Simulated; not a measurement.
Values are calculated unless marked as measured or tabulated.
Nd4+, configuration [Xe] 4f1 5d1 (not the ground configuration). Code: a radial shooting solver on a logarithmic mesh with Libxc functionals. Model: Dirac Kohn-Sham, LDA (Slater exchange, Perdew-Zunger correlation), spin-unpolarised, spherical densities, point nucleus; open shells are shared between the two j in proportion to 2j + 1.

Radial electron density D(r) = 4 pi r^2 rho(r):

```
   r/bohr * D(r) (the largest magnitude, 104, reaches the edge; | marks zero)
 0.002053 |    *
  0.00239 |      *
  0.00276 |       *
 0.003213 |          *
  0.00374 |            *
 0.004319 |               *
 0.005029 |                  *
 0.005807 |                     *
 0.006761 |                         *
 0.007871 |                             *
  0.00909 |                                 *
  0.01058 |                                     *
  0.01232 |                                       *
  0.01423 |                                         *
  0.01656 |                                          *
  0.01928 |                                         *
  0.02227 |                                        *
  0.02592 |                                      *
  0.03018 |                                     *
  0.03485 |                                     *
  0.04057 |                                       *
  0.04723 |                                           *
  0.05455 |                                                *
  0.06351 |                                                     *
  0.07393 |                                                      *
  0.08538 |                                                    *
   0.0994 |                                               *
   0.1148 |                                          *
   0.1336 |                                        *
   0.1556 |                                          *
   0.1797 |                                             *
   0.2092 |                                               *
   0.2435 |                                           *
   0.2812 |                                  *
   0.3274 |                       *
   0.3811 |                  *
   0.4402 |                 *
   0.5124 |                   *
   0.5965 |                    *
   0.6889 |                *
    0.802 |           *
   0.9337 |       *
    1.078 |     *
    1.255 |    *
    1.461 |    *
    1.688 |  *
    1.965 | *
    2.269 |*
    2.642 *
    3.075 *
    3.552 *
    4.135 *
    4.813 *
    5.559 *
```

D(r) has 4 maxima, at r = 0.0166, 0.0728, 0.204, 0.560 bohr, and minima at 0.0319, 0.135, 0.410 bohr, inside which lie 2.01, 11.20, 29.00 electrons.

The run behind this took 0.2 s (wall time) on one thread (processor not recorded).
